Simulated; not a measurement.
N III, 5 electrons, occupied as [He] 2s2 2p1.

Calculated with a radial shooting solver on a logarithmic mesh with Libxc functionals: scalar-relativistic Kohn-Sham, PBEsol, spin-polarised, spherical densities, finite nucleus; open shells are filled with parallel spins first; Fermi nuclear charge, rms radius 2.5582 fm.

Energy parts (hartree):
| part | energy |
|---|---|
| total | -52.71116 |
| kinetic | 52.63531 |
| electron-nucleus | -118.15052 |
| Hartree | 18.32732 |
| exchange-correlation | -5.52327 |

Orbitals (lengths in bohr, moments of r in powers of bohr; r(max) is where P^2 peaks):
| orbital | occ. | eigenvalue (hartree) | <1/r> | r(max) |
|---|---|---|---|---|
| 1s up | 1 | -15.52287 | 6.626 | 0.1487 |
| 1s down | 1 | -15.49169 | 6.637 | 0.1485 |
| 2s up | 1 | -1.83612 | 1.243 | 0.9552 |
| 2s down | 1 | -1.74922 | 1.223 | 0.9634 |
| 2p up | 1 | -1.41161 | 1.150 | 0.8562 |
| 2p down | 0 | -1.32152 | 1.129 | 0.8704 |

The highest occupied level is 2p up at -38.412 eV. The spin density at the nucleus is -0.0408 e/bohr^3 (1s -0.2906, 2s 0.2498). Spin moment in Bohr magnetons: 1. Summed over all electrons, <r^2> = 4.981 bohr^2, which gives a Langevin (diamagnetic) susceptibility term of -3.94 x 10^-6 cm^3/mol.

The run behind this took 0.08 s (wall time) on one thread (processor not recorded).
